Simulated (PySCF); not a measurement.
Dipole polarisabilities along the 6p block, charge +2

Calculated with PySCF 2.14 for the ground configurations, without spin-orbit coupling: coupled response for Hartree-Fock and DFT, finite fields for MP2 and CCSD(T), with Pb [Xe] 4f14 5d10; Bi [Xe] 4f14 5d10; Po [Xe] 4f14 5d10; At [Xe] 4f14 5d10; Rn [Xe] 4f14 5d10 frozen. Mean α in bohr³, C₆ of like pairs in atomic units.

```tsv
species	α UHF	α PBE	α PBE0	α MP2	α CCSD(T)	C₆ UHF	C₆ PBE	C₆ PBE0
Tl(2+) [Xe] 4f14 5d10 6s1 (x2c-TZVPPall with one added diffuse shell each of s, p, d, f type, spin-free X2C)	14.54	12.13	12.50	n/a	n/a	89.00	78.08	79.45
Pb(2+) [Xe] 4f14 5d10 6s2 (x2c-TZVPPall with one added diffuse shell each of s, p, d, f type, spin-free X2C)	15.54	13.28	13.73	15.23	15.05	107.3	91.87	94.77
Bi(2+) [Xe] 4f14 5d10 6s2 6p1 (x2c-TZVPPall with one added diffuse shell each of s, p, d, f type, spin-free X2C)	16.89	15.92	16.01	16.79	16.78	126.7	117.8	118.7
Po(2+) [Xe] 4f14 5d10 6s2 6p2 (x2c-TZVPPall with one added diffuse shell each of s, p, d, f type, spin-free X2C)	16.64	16.38	16.29	16.63	16.66	132.4	129.0	128.4
At(2+) [Xe] 4f14 5d10 6s2 6p3 (x2c-TZVPPall with one added diffuse shell each of s, p, d, f type, spin-free X2C)	15.79	15.92	15.74	15.80	15.82	130.6	130.9	129.4
Rn(2+) [Xe] 4f14 5d10 6s2 6p4 (x2c-TZVPPall with one added diffuse shell each of s, p, d, f type, spin-free X2C)	15.16	15.49	15.29	15.21	15.19	129.3	132.1	130.2
```
